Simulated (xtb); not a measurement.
The aim was a calculation of HfI₃ (SMILES [I][Hf+]([I])[I]), charge +1, singlet, at a GFN2-xTB geometry (such geometries of metal compounds can be far from the true shape) (the multiplicity is a formal guess) with xtb with GFN2-xTB.

The xtb input:
```
$ xtb mol.xyz --gfn 2 --chrg 1 --uhf 0 --json

# file mol.xyz
4

Hf   -0.00000000   -0.00000000   -0.00000000
I    -2.16243016   -1.66272737
I    -0.03360091    2.48482244   -1.15521156
I     2.19603107   -0.82209507    1.41830623
```

The log (banner, timings and long lists left out):

```
########################################################################
[ERROR] Program stopped due to fatal error
-2- reading geometry input 'mol.xyz' failed
-1- Error: Could not parse coordinates from xyz file
 --> mol.xyz:4:31
  |
4 | I    -2.16243016   -1.66272737
  |                               ^ expected real value
  |
########################################################################
```

Task: What went wrong, and how is it mended?

Result: The z coordinate of atom 2 was lost. The program stops before any SCF cycle: `-1- Error: Could not parse coordinates from xyz file`. Mend: give three coordinates.
```diff
-I    -2.16243016   -1.66272737
+I     -2.16243016    -1.66272737    -0.26309467
```
The mended run converges to -12.65748 Eh.
